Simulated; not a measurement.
Method: PBE-D3(BJ)/def2-SVP run with an electronic-structure code. Gas-phase values, no solvent.

Reference species: Ge26H32 nanodot (neutral, multiplicity 1).

vertical ionisation energy (Delta-SCF): 7.18 eV
dipole moment: 0.00 D
HOMO–LUMO gap: 3.93 eV
LUMO: -1.95 eV

Changed species: Ge29H36 nanodot.

Question: What does the change do to the vertical ionisation energy (Delta-SCF), dipole moment, HOMO–LUMO gap and LUMO?

Answer: the vertical ionisation energy (Delta-SCF) increases by 0.03 eV, to 7.21 eV; the dipole moment hardly moves; the HOMO–LUMO gap falls by 0.04 eV, to 3.89 eV; the LUMO falls by 0.08 eV, to -2.03 eV.
